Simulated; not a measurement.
Results of a calculation; reference values are marked as such.
Species: neutral nobelium. Configuration: [Rn] 5f14 7s1.5 6d0.5 (fractional occupations, a model configuration). Code: a radial shooting solver on a logarithmic mesh with Libxc functionals. Model: scalar-relativistic Kohn-Sham, PBE, spin-polarised, spherical densities, finite nucleus; open shells are filled with parallel spins first (spin-orbit coupling, left out, can overturn this in heavy ions); Fermi nuclear charge, rms radius 5.9 fm (estimated from 0.836 A^(1/3) + 0.57 fm).

Local quantities along the radius. ELF = 1/(1 + alpha^2) is the electron localisation function; alpha = (tau - tau_W)/tau_unif compares the Pauli kinetic energy density with that of the uniform gas (summed over spins); 4 pi r^2 rho is in e/bohr; -r V(r) is the screened charge that the Kohn-Sham potential of spin up presents (atomic units); s = |grad rho|/(2 (3 pi^2)^(1/3) rho^(4/3)) is the reduced gradient. tau is taken from the large components.

r (bohr),ELF,alpha,4 pi r^2 rho,-r V(r),s
0.0005825,1.000,0.01452,20.33,101.6,1.242
0.0008151,1.000,0.01718,30.60,101.4,1.047
0.001131,1.000,0.02104,44.63,101.2,0.9027
0.001583,0.999,0.02724,63.81,100.8,0.7975
0.002216,0.999,0.03773,87.71,100.3,0.7299
0.0031,0.997,0.05714,114.2,99.62,0.6966
0.004304,0.991,0.09582,137.8,98.72,0.6956
0.006023,0.966,0.1873,152.0,97.49,0.7242
0.008428,0.849,0.4217,150.0,95.86,0.7638
0.01179,0.522,0.9577,136.6,93.71,0.7300
0.01637,0.335,1.409,134.0,90.99,0.5029
0.02291,0.514,0.9717,163.4,87.48,0.2922
0.03206,0.739,0.5946,202.8,83.06,0.3347
0.04486,0.641,0.7482,194.7,77.59,0.4641
0.06227,0.354,1.352,164.2,71.15,0.3685
0.08714,0.573,0.8641,191.2,63.58,0.2004
0.1219,0.662,0.7143,188.9,55.04,0.3796
0.1706,0.324,1.444,133.1,45.78,0.3154
0.2369,0.644,0.7441,152.2,36.71,0.1945
0.3315,0.594,0.8260,108.3,27.88,0.4884
0.4638,0.318,1.464,56.26,20.05,0.3214
0.6491,0.641,0.7482,53.21,13.39,0.3150
0.901,0.488,1.024,32.76,8.175,0.4740
1.261,0.490,1.021,17.16,4.672,0.5479
1.764,0.439,1.130,7.122,2.643,0.8521
2.469,0.171,2.204,2.069,1.544,1.245
3.427,0.186,2.094,0.7705,1.042,1.185
4.796,0.373,1.297,0.3269,0.7597,1.663
6.711,0.070,3.652,0.08660,0.5140,2.998
9.391,0.006,13.38,0.01657,0.3870,4.867
13.04,0.001,31.49,0.003100,0.2893,8.282
18.24,0.000,108.4,0.0003275,0.1705,20.82

On this mesh the ELF has minima near r = 0.016, 0.062, 0.17, 0.46, 2.9 bohr, which separate the shells, and maxima near 0.032 (0.74), 0.10 (0.69), 0.28 (0.71), 0.65 (0.64), 1.5 (0.50), 4.8 (0.37).

Self-consistent cycle (total energy in hartree, residual of the potential): 1: -36536.76046, 2e+01; 2: -36543.41464, 8e+00; 3: -36542.33821, 2e+00; 4: -36541.55753, 3e-01; 5: -36541.57127, 2e-01; 6: -36541.58440, 8e-02; 7: -36541.58756, 3e-02; 8: -36541.58761, 2e-02; 9: -36541.58764, 5e-03; 10: -36541.58766, 8e-05; 11: -36541.58766, 2e-05; 12: -36541.58766, 4e-05; 13: -36541.58766, 9e-07; 14: -36541.58766, 3e-08; 15: -36541.58766, 2e-08.

Run time: the calculation behind this needed 0.44 s (wall time) on one thread (processor not recorded).
